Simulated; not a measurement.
Values are calculated unless marked as measured or tabulated.
Rg XIII, configuration [Hg] 5f14 6p(1/2: 2, 3/2: 3) (not the ground configuration).

Code: a radial shooting solver on a logarithmic mesh with Libxc functionals. Model: Dirac Kohn-Sham, BLYP, spin-unpolarised, spherical densities, finite nucleus; Fermi nuclear charge, rms radius 6.05 fm (estimated from 0.836 A^(1/3) + 0.57 fm).

Energy parts (hartree):
part                        energy
total                  -46161.5040
kinetic                 65226.0693
electron-nucleus      -126512.4559
Hartree                 15809.8362
exchange-correlation     -684.9537

Orbitals (lengths in bohr, moments of r in powers of bohr; <r^-3> diverges for s and p1/2):
| orbital | occ. | eigenvalue (hartree) | <r^-3> |
|---|---|---|---|
| 1s1/2 | 2 | -6869.283 | - |
| 2s1/2 | 2 | -1394.841 | - |
| 2p1/2 | 2 | -1359.603 | - |
| 2p3/2 | 4 | -981.0369 | 71580 |
| 3s1/2 | 2 | -377.6310 | - |
| 3p1/2 | 2 | -360.1742 | - |
| 3p3/2 | 4 | -268.8700 | 19370 |
| 3d3/2 | 4 | -241.2160 | 3508 |
| 3d5/2 | 6 | -225.4251 | 2353 |
| 4s1/2 | 2 | -112.0833 | - |
| 4p1/2 | 2 | -103.5189 | - |
| 4p3/2 | 4 | -77.61269 | 5654 |
| 4d3/2 | 4 | -64.20794 | 1000 |
| 4d5/2 | 6 | -59.98001 | 646.6 |
| 4f5/2 | 6 | -42.37210 | 175.4 |
| 4f7/2 | 8 | -41.13313 | 159.1 |
| 5s1/2 | 2 | -33.80132 | - |
| 5p1/2 | 2 | -29.98540 | - |
| 5p3/2 | 4 | -22.61066 | 1603 |
| 5d3/2 | 4 | -17.02627 | 255.6 |
| 5d5/2 | 6 | -15.97157 | 161.8 |
| 5f5/2 | 6 | -9.38924 | 32.68 |
| 5f7/2 | 8 | -9.16584 | 29.20 |
| 6s1/2 | 2 | -11.43835 | - |
| 6p1/2 | 2 | -10.02839 | - |
| 6p3/2 | 3 | -8.30579 | 373.9 |

The highest occupied level is 6p3/2 at -226.01 eV. The density falls to 0.001 e/bohr^3 at r = 2.31 bohr.

Cost: the run behind this took 0.26 s of wall time on one thread (processor not recorded).
